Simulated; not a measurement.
`CO[SiH2]F` + CH₃OH → `CO[SiH2]OC` + H–F at 298.15 K and 1 bar (ligand exchange at the Si–F bond).

Computed with an electronic-structure code on PBE0-D4/def2-TZVP structures; ΔE is electronic, products minus reactants. CBS: MP2 limit from def2 TZ/QZ plus the TZ coupled-cluster correction, frozen cores. This one scheme is used for every species. Each species was taken in one conformer, which may not be the lowest.

```tsv
species	CCSD(T)/CBS energy (Eh)	H − E (kJ/mol)	S (J/(mol·K))
`CO[SiH2]F`	-505.20189	182.6	318.6
CH₃OH	-115.61712	146.3	238.2
`CO[SiH2]OC`	-520.40828	292.5	364.6
H–F	-100.39570	33.5	173.6
```

H − E and S are ideal-gas, rigid-rotor, harmonic terms from PBE0-D4/def2-TZVP, for one conformer and one mirror image of each species. 1 Eh = 2625.50 kJ/mol, R = 8.31446 J/(mol·K).

By hand: ΔE, ΔH, ΔS and ΔG.

ΔE = (-520.40828) + (-100.39570) − (-505.20189) − (-115.61712) = 0.01503 Eh = 39.5 kJ/mol. Δ(H − E) = 292.5 + 33.5 − 182.6 − 146.3 = -2.9, so ΔH = 36.6 kJ/mol. ΔS = 364.6 + 173.6 − 318.6 − 238.2 = -18.6 J/(mol·K). ΔG = 36.6 − 298.15 × (-18.6)/1000 = 42.1 kJ/mol.

By hand: the equilibrium constant, and the temperature at which ΔG would vanish if ΔH and ΔS stayed fixed.

log₁₀ K = −ΔG/(RT ln 10) = -7.4. ΔH and −TΔS have one sign here, so there is no such temperature.

ΔH outweighs TΔS. A doubt of 5 kJ/mol in ΔE shifts log₁₀ K by 0.9 here. Other conformers and mirror images would add mixing entropy, several J/(mol·K) or more a flexible species. Modes under 60 cm⁻¹, often nearly free rotors, make the harmonic entropy too high. These are equilibria of isolated gas molecules and say nothing of rates. Largest T1 diagnostic: 0.011 (customary marks: 0.02 for closed shells, 0.045 for open ones).

Wall-clock times of runs on species here (2 to 13 atoms): PBE0-D4/def2-TZVP relaxation (4 runs), 0.76 to 53 s each; PBE0-D4/def2-TZVP vibrational analysis (4 runs), 1.2 s to 3.4 min each. They ran on 2 to 4 threads of Intel Xeon Platinum 8259CL (where recorded). Some hosts were shared, so the times are rough. The program was a development build.
